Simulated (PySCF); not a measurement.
(2S)-1-bromo-2-fluoropropane (C3H6BrF), SMILES C[C@H](F)CBr. Atoms are numbered in the order given.

```xyz
11

C     -2.1700    -0.1147    -0.2319
C     -1.0220    -1.0498     0.0850
F     -1.4742    -2.0400     0.9575
C      0.1614    -0.3977     0.7882
Br     1.1078     0.8550    -0.3847
H     -1.8496     0.6668    -0.9354
H     -2.9998    -0.6784    -0.6825
H     -2.5338     0.3668     0.6895
H     -0.6666    -1.5551    -0.8299
H     -0.1631     0.1695     1.6703
H      0.8901    -1.1601     1.0884
```

The structure is a stationary point at B3LYP-D3(BJ)/def2-SVP. The values are those of a single conformer.

Method: PBE/def2-TZVP (PySCF).

ESP charges are fitted to the potential on shells at 1.4 to 2.0 van der Waals radii. Atomic charges (e):

| atom | Löwdin | ESP fit | meta-Löwdin | IAO | Mulliken |
|---|---|---|---|---|---|
| C1 | -0.30 | -0.56 | -0.36 | -0.45 | -0.35 |
| C2 | -0.42 | 0.54 | 0.20 | 0.18 | 0.10 |
| F3 | 0.12 | -0.27 | -0.31 | -0.32 | -0.20 |
| C4 | -0.43 | -0.63 | -0.21 | -0.31 | -0.17 |
| Br5 | 0.23 | -0.07 | -0.10 | -0.06 | -0.13 |
| H6 | 0.13 | 0.15 | 0.13 | 0.16 | 0.13 |
| H7 | 0.13 | 0.15 | 0.13 | 0.16 | 0.13 |
| H8 | 0.13 | 0.17 | 0.12 | 0.15 | 0.11 |
| H9 | 0.14 | 0.02 | 0.11 | 0.14 | 0.08 |
| H10 | 0.13 | 0.26 | 0.14 | 0.17 | 0.13 |
| H11 | 0.13 | 0.25 | 0.15 | 0.18 | 0.15 |

Problem. Give the Mayer and Wiberg (Löwdin basis) orders of the bonds. (An estimate is asked for; the answer gives what the named calculation found.)

Solution. 
```csv
bond,Mayer,Wiberg
C1–C2,1.01,1.29
C2–F3,1.03,1.60
C2–C4,0.99,1.24
C4–Br5,1.03,1.52
C1–H6,0.94,0.89
C1–H7,0.96,0.89
C1–H8,0.96,0.89
C2–H9,0.95,0.83
C4–H10,0.95,0.88
C4–H11,0.95,0.88
```
